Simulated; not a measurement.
All-electron atom: Rn VII in [Hg].

All-electron calculation, scalar-relativistic Kohn-Sham, BLYP, spin-polarised, spherical densities, finite nucleus; Fermi nuclear charge, rms radius 5.6915 fm. Program: a radial shooting solver on a logarithmic mesh with Libxc functionals.

Energy parts (eV):
part                       energy
total                  -640576.09
kinetic                 734057.99
electron-nucleus      -1600992.73
Hartree                 237741.76
exchange-correlation    -11383.11

Orbitals (lengths in bohr, moments of r in powers of bohr; <r^-3> diverges for s and p1/2; r(max) is where P^2 peaks):
orbital,occ.,eigenvalue (eV),<r^4>,<r^-3>,r(max),<r>
1s,2,-98632.49,2.784e-07,-,0.009128,0.01504
2s,2,-18021.05,0.00003935,-,0.05342,0.06326
2p,6,-15299.35,0.00003374,35850,0.04490,0.05799
3s,2,-4473.175,0.001400,-,0.1508,0.1632
3p,6,-3703.179,0.001598,8471,0.1519,0.1660
3d,10,-2963.490,0.001228,995.4,0.1239,0.1506
4s,2,-1119.890,0.02956,-,0.3374,0.3567
4p,6,-867.6378,0.04010,2142,0.3576,0.3816
4d,10,-589.9686,0.05221,225.6,0.3621,0.3987
4f,14,-287.3130,0.07157,48.04,0.3206,0.4069
5s,2,-271.4183,0.6146,-,0.7191,0.7676
5p,6,-197.4667,1.033,450.0,0.7995,0.8674
5d,10,-115.1468,2.464,35.72,0.9308,1.055
6s,2,-85.2023,13.86,-,1.572,1.686
6p,0,-66.4539,26.14,85.11,1.837,1.975
7s,0,-41.7612,159.7,-,3.124,3.142

The highest occupied level is 6s at -85.202 eV. For comparison, the ionisation energy in NIST's Atomic Spectra Database is 88 eV (theoretical). In exact Kohn-Sham theory the highest level is minus the ionisation energy, but local and semilocal functionals leave it too shallow, through self-interaction and a potential that decays too fast; potentials with the right tail come closer. The density falls to 0.001 e/bohr^3 at r = 2.99 bohr. Summed over all electrons, <r^2> = 31.77 bohr^2, which gives a Langevin (diamagnetic) susceptibility term of -25.2 x 10^-6 cm^3/mol. The electron density at the nucleus is 4.096e+06 e/bohr^3 (large components only).

Beside tabulated values, note that scalar-relativistic runs lack spin-orbit coupling.

Cost: the calculation behind this needed 0.29 s (wall time) on one thread (processor not recorded).
